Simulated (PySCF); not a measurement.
4-cyanobenzaldehyde, C₈H₅NO

Geometry (Å), atoms numbered from 1 in this order:
```xyz
15

N     4.1127    0.1828    0.5580
C     2.9678    0.1774    0.3767
C     1.5528    0.1705    0.1526
C     0.8652    1.3848   -0.0191
C    -0.5035    1.3743   -0.2357
C    -1.1968    0.1587   -0.2828
C    -2.6620    0.1561   -0.5150
O    -3.3221    1.1504   -0.6716
C    -0.5108   -1.0469   -0.1117
C     0.8613   -1.0490    0.1059
H     1.4178    2.3252    0.0200
H    -1.0674    2.2997   -0.3729
H    -3.1291   -0.8617   -0.5358
H    -1.0598   -1.9921   -0.1499
H     1.4064   -1.9847    0.2406
```

Method used: quadratic response CAM-B3LYP/aug-cc-pVDZ first hyperpolarisability, Taylor convention, gas phase in PySCF 2.14.0. Geometry: PBE0-D3(BJ)/def2-SVP.

Task: Give β for the processes computed.

Result: In au, Taylor convention; the vector part is βᵢ = ⅓ Σⱼ (βᵢⱼⱼ + βⱼᵢⱼ + βⱼⱼᵢ); β∥ is 3/5 of the vector part along the dipole, the dipole points from − to +:
| process | λ (nm) | β vector norm | β∥ | β HRS | depolarisation ratio |
| --- | --- | --- | --- | --- | --- |
| static β(0;0,0) | ∞ | 365.6 | -192.0 | 147.9 | 5.43 |
| second harmonic β(−2ω;ω,ω) | 1907 | 409.4 | -212.2 | 165.8 | 5.42 |
| Pockels β(−ω;ω,0) | 1907 | 379.4 | -198.4 | – | – |
| second harmonic β(−2ω;ω,ω) | 1064 | 536.9 | -270.2 | 217.8 | 5.40 |
| Pockels β(−ω;ω,0) | 1064 | 412.8 | -213.8 | – | – |

Task: Which lowest excitations, dipole and polarisabilities go with it?

Result: S1 3.73 eV (f = 0.000); S2 4.82 eV (f = 0.028); S3 5.06 eV (f = 0.445); dipole 2.65 D; isotropic α 104.9 au static, 105.5 au at 1907 nm, 106.7 au at 1064 nm, 107.1 au at 953.5 nm, 112.8 au at 532 nm.

Timing: the PySCF run behind this (15 atoms in its input) needed 46 s on one thread of AMD EPYC 9R14, with a peak memory of 1.2 GiB. The host was shared, so the time is rough.
